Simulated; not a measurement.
All values below come from frozen-core CCSD(T)/cc-pVTZ // PBE0-D3(BJ)/def2-TZVP.

Input:
```yaml
crystal:
  periodic: [false, false, false]
  atoms:
    - { symbol: B, position_ang: [1.719609, 0.422332, -0.253725] }
    - { symbol: B, position_ang: [0.347232, -0.024832, -0.000421] }
    - { symbol: C, position_ang: [-0.998275, -0.400949, 0.285456] }
    - { symbol: N, position_ang: [-2.09761, -0.818652, 0.512841] }
    - { symbol: H, position_ang: [2.835978, 0.795129, -0.270764] }
    - { symbol: H, position_ang: [1.126514, 0.276443, 1.019348] }
    - { symbol: H, position_ang: [-2.933439, -0.249468, 0.595745] }
basis:
  gaussian: { orbitals: cc-pVTZ }
correlation:
  method: ccsd_t
```

Output:

```
WARN dft: RAYON_NUM_THREADS=2 ignored (pool sized by the plan → 2); use --threads N
Functional definition: HF
938 factors; integrals over basis functions are off by at most 1.2e-3 eV
mean field evaluation 1: about -3898.2295 eV, gradient 2.7e1 eV
mean field evaluation 2: about -3898.2354 eV, gradient 2.7e1 eV
mean field evaluation 4: about -3900.3847 eV, gradient 4.5e0 eV
mean field evaluation 8: about -3900.4657 eV, gradient 3.1e-1 eV
mean field evaluation 16: about -3898.2290 eV, gradient 2.7e1 eV
mean field -3900.46769004 eV, -143.3395437771 hartree, gradient 1.8e-6 eV, S^2 0.000000; 0 other end points of the search recorded, 0 dependent functions left out; unrestricted orbitals would lower it
4 core orbitals not correlated
reference -3900.46769004 eV, -143.3395437771 hartree; 9, 9 occupied and 149, 149 virtual orbitals, 938 factors
second order -15.22861051 eV of doubles, -0.00000000 eV of singles
cycle   1  -15.13536259 eV  change    9.3e-2 eV  update   1.3e-1
cycle   2  -15.64057494 eV  change   -5.1e-1 eV  update   4.4e-2
cycle   3  -15.78390644 eV  change   -1.4e-1 eV  update   2.6e-2
cycle   4  -15.77403347 eV  change    9.9e-3 eV  update   8.9e-3
cycle   5  -15.76943379 eV  change    4.6e-3 eV  update   5.7e-3
cycle   6  -15.77081449 eV  change   -1.4e-3 eV  update   2.5e-3
cycle   7  -15.77043064 eV  change    3.8e-4 eV  update   1.3e-3
cycle   8  -15.77016708 eV  change    2.6e-4 eV  update   4.4e-4
cycle   9  -15.77041463 eV  change   -2.5e-4 eV  update   1.5e-4
cycle  10  -15.77038202 eV  change    3.3e-5 eV  update   4.9e-5
cycle  11  -15.77036542 eV  change    1.7e-5 eV  update   2.0e-5
perturbative correction -0.94192526 eV, -0.0346151148 hartree
Total energy: -3917.17998072 eV, -143.9537091314 hartree
```

Cost: around 29 core-seconds (rough).
